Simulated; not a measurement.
Species: NaOH, charge 0, multiplicity 3. 
Structure (B3LYP-D3(BJ)/def2-TZVP minimum search):
```xyz
3

Na    -0.9453    -0.3741    -0.7251
O      1.1590     0.3483     0.8812
H      1.1264     1.3288     0.9262
```
Charge 0, spin multiplicity 3.

Basis-set convergence of Hartree-Fock and MP2 correlation energies (hartree) with the program. Frozen core in correlated methods unless marked; unrestricted references for open shells; no spin-orbit coupling. Non-relativistic.

```json
[
 {"basis": "def2-SVPD", "functions": "49", "E(HF)": "-237.12761", "E(corr, MP2)": "-0.16025"},
 {"basis": "def2-TZVPPD", "functions": "92", "E(HF)": "-237.27705", "E(corr, MP2)": "-0.20203"},
 {"basis": "def2-QZVPPD", "functions": "157", "E(HF)": "-237.28693", "E(corr, MP2)": "-0.21931"}
]
```

Extrapolate the correlation energy of the two largest sets (X = 3 and 4) as X^-3.

E(corr) = (64·(-0.21931) - 27·(-0.20203))/37 = -0.2319 Eh, an estimate of the basis-set limit. The largest set recovers 94.6 % of it.
